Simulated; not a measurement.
C₂H₆AlO₂ (`C[O][Al][O]C`) radical. Charge 0, multiplicity 2.

```json
{"atom": "C1", "x (Å)": "1.541", "y (Å)": "-1.224", "z (Å)": "0.592"}
{"atom": "O2", "x (Å)": "1.159", "y (Å)": "-0.153", "z (Å)": "1.403"}
{"atom": "Al3", "x (Å)": "0.048", "y (Å)": "1.112", "z (Å)": "1.464"}
{"atom": "O4", "x (Å)": "-1.105", "y (Å)": "1.430", "z (Å)": "0.279"}
{"atom": "C5", "x (Å)": "-1.553", "y (Å)": "0.949", "z (Å)": "-0.953"}
{"atom": "H6", "x (Å)": "1.464", "y (Å)": "-2.164", "z (Å)": "1.148"}
{"atom": "H7", "x (Å)": "0.922", "y (Å)": "-1.312", "z (Å)": "-0.309"}
{"atom": "H8", "x (Å)": "2.583", "y (Å)": "-1.105", "z (Å)": "0.276"}
{"atom": "H9", "x (Å)": "-2.607", "y (Å)": "0.662", "z (Å)": "-0.886"}
{"atom": "H10", "x (Å)": "-1.465", "y (Å)": "1.729", "z (Å)": "-1.717"}
{"atom": "H11", "x (Å)": "-0.986", "y (Å)": "0.076", "z (Å)": "-1.297"}
```

(1) List the harmonic frequencies (cm⁻¹, unscaled) at PBE0-D4/def2-TZVP. (Estimate.)

Results:

(1) The calculation gave: 24i, 50, 71, 78, 85, 159, 306, 625, 758, 1174, 1177, 1183, 1183, 1221, 1226, 1480, 1485, 1489, 1494, 1496, 1503, 3004, 3008, 3067, 3070, 3079, 3080.

Wall-clock times of runs on this molecule (11 atoms): PBE0-D4/def2-TZVP relaxation, 27 s; PBE0-D4/def2-TZVP vibrational analysis, 68 s. They ran on one NVIDIA H100 GPU, with 2 threads of AMD EPYC 7R13. The hosts and some GPUs were shared, and the program was a development build.
